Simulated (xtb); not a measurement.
xtb input:

```bash
xtb mol.xyz --gfn 2 --ohess tight --chrg -1 --uhf 1
```
mol.xyz:
```
3

Na    -1.03056920    -0.73716485    -0.82896908
O      0.31235874     0.01545002     0.23641480
H      0.73919576     0.73237876     0.60524256
```

Q: Which total energy does the run end on?

A: -4.87927 Eh (GFN2-xTB).
